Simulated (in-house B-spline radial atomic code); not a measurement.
Inner levels of radon as electrons are removed. A shift is the extra binding of the orbital against the neutral atom ([Xe] 4f14 5d10 6s2 6p6). Computed with a radial B-spline atomic code at the basis-set limit: non-relativistic Hartree-Fock, average of the configuration, point nuclei.

This level leaves out relativity, spin-orbit splitting included, which matters for heavy ions.

| ion | configuration | shift of 4s (eV) | shift of 4d (eV) | shift of 4p (eV) | radius of 4s (bohr) | radius of 4d (bohr) | radius of 4p (bohr) | Σ<r²> (bohr²) | change of density at nucleus (bohr⁻³) |
| --- | --- | --- | --- | --- | --- | --- | --- | --- | --- |
| Rn33+ | [Kr] 4d10 4f7 | 1035.97 | 1033.92 | 1034.97 | 0.38228 | 0.3745 | 0.381 | 4.5027 | -267.81 |
| Rn34+ | [Kr] 4d10 4f6 | 1095.39 | 1093.17 | 1094.29 | 0.38043 | 0.37188 | 0.37891 | 4.3038 | -223.61 |
| Rn35+ | [Kr] 4d10 4f5 | 1155.59 | 1153.29 | 1154.4 | 0.37856 | 0.36927 | 0.37682 | 4.1125 | -177.79 |
| Rn36+ | [Kr] 4d10 4f4 | 1216.56 | 1214.26 | 1215.31 | 0.3767 | 0.36668 | 0.37474 | 3.9285 | -130.35 |
| Rn37+ | [Kr] 4d10 4f3 | 1278.28 | 1276.08 | 1276.99 | 0.37483 | 0.36412 | 0.37265 | 3.7513 | -81.289 |
| Rn38+ | [Kr] 4d10 4f2 | 1340.75 | 1338.74 | 1339.45 | 0.37296 | 0.36158 | 0.37057 | 3.5805 | -30.609 |
| Rn39+ | [Kr] 4d10 4f1 | 1403.96 | 1402.23 | 1402.68 | 0.37109 | 0.35906 | 0.3685 | 3.4159 | 21.706 |
| Rn40+ | [Kr] 4d10 | 1467.9 | 1466.56 | 1466.66 | 0.36922 | 0.35657 | 0.36643 | 3.257 | 75.617 |
| Rn41+ | [Kr] 4d9 | 1528.83 | 1530.07 | 1527.09 | 0.36765 | 0.35417 | 0.36471 | 3.0833 | 142.84 |
| Rn42+ | [Kr] 4d8 | 1590.28 | 1594.18 | 1588.05 | 0.36609 | 0.35199 | 0.363 | 2.9136 | 211.44 |
| Rn43+ | [Kr] 4d7 | 1652.25 | 1658.89 | 1649.55 | 0.36454 | 0.34984 | 0.36131 | 2.7479 | 281.41 |

Cost: 12 timed runs behind this took 0.04 to 0.29 s of wall time each (median 0.06 s), on one thread (processor not recorded).
